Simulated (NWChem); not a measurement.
System: CH$_{4}$AlF$_{3}$O; SMILES of its parts CO.[Al]([F])([F])[F]

NWChem printed, in part:

```
             Northwest Computational Chemistry Package (NWChem) 7.3.0
             --------------------------------------------------------

                             Geometry "geometry" -> ""
                             -------------------------

 Output coordinates in angstroms (scale by  1.889725989 to convert to a.u.)

  No.       Tag          Charge          X              Y              Z
 ---- ---------------- ---------- -------------- -------------- --------------
    1 Al                  13.0000    -0.06178000     0.60825300     0.01625300
    2 F                    9.0000     1.47352900     1.16223500    -0.32515300
    3 F                    9.0000    -0.84143300     1.27215400     1.31753500
    4 F                    9.0000    -1.01392000     0.14122400    -1.26627500
    5 C                    6.0000    -0.01666700    -2.33612500    -0.05438300
    6 O                    8.0000     0.56894600    -1.15404000     0.56412600
    7 H                    1.0000     0.15963000    -2.32764000    -1.13130500
    8 H                    1.0000    -1.08511500    -2.27858200     0.14330600
    9 H                    1.0000     0.41081300    -3.22233100     0.41760600
   10 H                    1.0000     1.53400600    -1.13281800     0.43159700

 Effective nuclear repulsion energy (a.u.)     330.0671048136

  pbe96 is a nonlocal functional; adding pw91lda local functional.
                              NWChem Property Module
                              ----------------------

  itol2e modified to match energy
  convergence criterion.

                                 NWChem DFT Module
                                 -----------------

 Summary of "ao basis" -> "ao basis" (spherical)
 ------------------------------------------------------------------------------
       Tag                 Description            Shells   Functions and Types
 ---------------- ------------------------------  ------  ---------------------
 Al                         pcsseg-1                10       24   4s5p1d
 F                          pcsseg-1                 7       17   3s3p1d
 C                          pcsseg-1                 7       17   3s3p1d
 O                          pcsseg-1                 7       17   3s3p1d
 H                          pcsseg-1                 3        5   2s1p

  itol2e modified to match energy
  convergence criterion.

            General Information
            -------------------
          SCF calculation type: DFT
          Wavefunction type:  closed shell.
          No. of atoms     :    10
          No. of electrons :    58
           Alpha electrons :    29
            Beta electrons :    29
          Charge           :     0
          Spin multiplicity:     1
          Use of symmetry is: off; symmetry adaption is: off
          Maximum number of iterations: 150
          AO basis - number of functions:   129
                     number of shells:    57
          Convergence on energy requested:  1.00D-07
          Convergence on density requested:  1.00D-05
          Convergence on gradient requested:  5.00D-04

              XC Information
              --------------
          PerdewBurkeErnzerhof Exchange Functional  1.000
            Perdew 1991 LDA Correlation Functional  1.000 local
           PerdewBurkeErnz. Correlation Functional  1.000 non-local

[...]

          -----------------------------------------
          Chemical Shielding Tensors (GIAO, in ppm)
          -----------------------------------------

                                NWChem CPHF Module
                                ------------------

  scftype          =     RHF
  nclosed          =       29
  nopen            =        0
  variables        =     2900
  # of vectors     =        3
  tolerance        = 0.10D-03
  level shift      = 0.00D+00
  max iterations   =       50
  max subspace     =       30

 SCF residual:    1.3772637851707618E-005

Iterative solution of linear equations
  No. of variables     2900
  No. of equations        3
  Maximum subspace       30
        Iterations       50
       Convergence  1.0D-04

   iter   nsub   residual    time
   ----  ------  --------  ---------
     1      3    7.89D-06     107.3

      Atom:    1  Al
        Diamagnetic
    794.6191     -0.5314      0.2019
     -0.5314    796.1845      0.2325
      0.2019      0.2325    793.5735

        Paramagnetic
   -269.1544     16.8269    -13.6390
     16.8269   -343.1028     35.4867
    -13.6390     35.4867   -267.0294

        Total Shielding Tensor
    525.4648     16.2955    -13.4371
     16.2955    453.0817     35.7192
    -13.4371     35.7192    526.5441

           isotropic =     501.6969
          anisotropy =      63.1631

          Principal Components and Axis System
                 1           2           3
              543.8056    527.1717    434.1133

      1        -0.3988      0.8912     -0.2163
      2         0.2730      0.3405      0.8997
      3         0.8755      0.2997     -0.3791

      Atom:    2  F
        Diamagnetic
    482.6922      8.2203     -4.6938
      8.2203    466.1465     -2.8289
     -4.6938     -2.8289    460.9930

        Paramagnetic
    -51.8483     39.2433    -19.6274
     39.2433   -126.1748     -7.2759
    -19.6274     -7.2759   -123.2038

        Total Shielding Tensor
    430.8439     47.4635    -24.3211
     47.4635    339.9717    -10.1047
    -24.3211    -10.1047    337.7892

           isotropic =     369.5349
          anisotropy =     131.0994

          Principal Components and Axis System
                 1           2           3
              456.9346    331.9733    319.6969

      1         0.8981      0.1904     -0.3964
      2         0.3831      0.1037      0.9179
      3        -0.2158      0.9762     -0.0202

      Atom:    3  F
        Diamagnetic
    466.4862     -5.9332    -10.3291
     -5.9332    466.0154      9.3172
    -10.3291      9.3172    476.9026

        Paramagnetic
   -111.4092    -13.4575    -33.0123
    -13.4575   -124.9076     24.9521
    -33.0123     24.9521    -65.1454

        Total Shielding Tensor
    355.0770    -19.3907    -43.3414
    -19.3907    341.1078     34.2693
    -43.3414     34.2693    411.7573

           isotropic =     369.3140
          anisotropy =     120.2797

          Principal Components and Axis System
                 1           2           3
              449.5005    331.7332    326.7084

      1        -0.4491      0.8467      0.2854
      2         0.3414     -0.1326      0.9305
      3         0.8257      0.5153     -0.2295

      Atom:    4  F
        Diamagnetic
    468.3584      3.2035     12.3624
      3.2035    464.2734      4.3176
     12.3624      4.3176    475.1286

        Paramagnetic
    -82.2022      8.6740     23.7671
      8.6740   -140.8822     11.0609
     23.7671     11.0609    -58.6476

        Total Shielding Tensor
    386.1562     11.8776     36.1294
     11.8776    323.3912     15.3785
     36.1294     15.3785    416.4810

           isotropic =     375.3428
          anisotropy =     102.4245

          Principal Components and Axis System
                 1           2           3
              443.6258    362.1801    320.2226

      1         0.5488      0.8280     -0.1150
      2         0.1592      0.0316      0.9867
      3         0.8206     -0.5599     -0.1145

      Atom:    5  C
        Diamagnetic
    242.2779      5.0828      3.5472
      5.0828    256.6265      5.1492
      3.5472      5.1492    244.2678

        Paramagnetic
   -139.5356     26.0003     11.7138
     26.0003   -106.2000     20.7547
     11.7138     20.7547   -136.8160

        Total Shielding Tensor
    102.7423     31.0831     15.2609
     31.0831    150.4265     25.9039
     15.2609     25.9039    107.4519

           isotropic =     120.2069
          anisotropy =      87.3388

          Principal Components and Axis System
                 1           2           3
              178.4328     95.3176     86.8703

      1         0.4160      0.0573      0.9076
      2         0.8218     -0.4510     -0.3482
      3         0.3893      0.8907     -0.2347

      Atom:    6  O
        Diamagnetic
    395.4699      2.7722      3.1610
      2.7722    399.5981      4.4619
      3.1610      4.4619    376.1671

        Paramagnetic
    -38.9377    -17.0087     -7.3749
    -17.0087   -105.0338    -15.4275
     -7.3749    -15.4275   -117.4241

        Total Shielding Tensor
    356.5323    -14.2365     -4.2139
    -14.2365    294.5643    -10.9656
     -4.2139    -10.9656    258.7430

           isotropic =     303.2799
          anisotropy =      84.5976

          Principal Components and Axis System
                 1           2           3
              359.6782    295.1493    255.0120

      1         0.9774      0.1955      0.0807
      2        -0.2107      0.9326      0.2931
      3        -0.0179     -0.3035      0.9527

      Atom:    7  H
        Diamagnetic
     21.4880      0.2246     -0.7343
      0.2246     27.4169      3.9626
     -0.7343      3.9626     37.0490

        Paramagnetic
      2.0042      0.3698      1.6845
      0.3698      1.5107     -0.2430
      1.6845     -0.2430     -7.6997

        Total Shielding Tensor
     23.4922      0.5945      0.9502
      0.5945     28.9276      3.7196
      0.9502      3.7196     29.3492

[...]
```

Level: PBE/pcSseg-1, GIAO. Coordinates come from a B3LYP/6-31G* (spherical d) optimisation. The printed shielding anisotropy is the first printed principal value minus the mean of the other two.

Q: Write an input that gives this output.

A: This is not unique; one that fits is the input that was run:
```
start job
memory heap 200 mb stack 900 mb global 1100 mb
geometry units angstroms noautosym nocenter noautoz
  Al    -0.061780     0.608253     0.016253
  F      1.473529     1.162235    -0.325153
  F     -0.841433     1.272154     1.317535
  F     -1.013920     0.141224    -1.266275
  C     -0.016667    -2.336125    -0.054383
  O      0.568946    -1.154040     0.564126
  H      0.159630    -2.327640    -1.131305
  H     -1.085115    -2.278582     0.143306
  H      0.410813    -3.222331     0.417606
  H      1.534006    -1.132818     0.431597
end
basis spherical
  * library pcsseg-1
end
dft
  xc xpbe96 cpbe96
  iterations 150
end
property
  shielding
end
task dft property
```
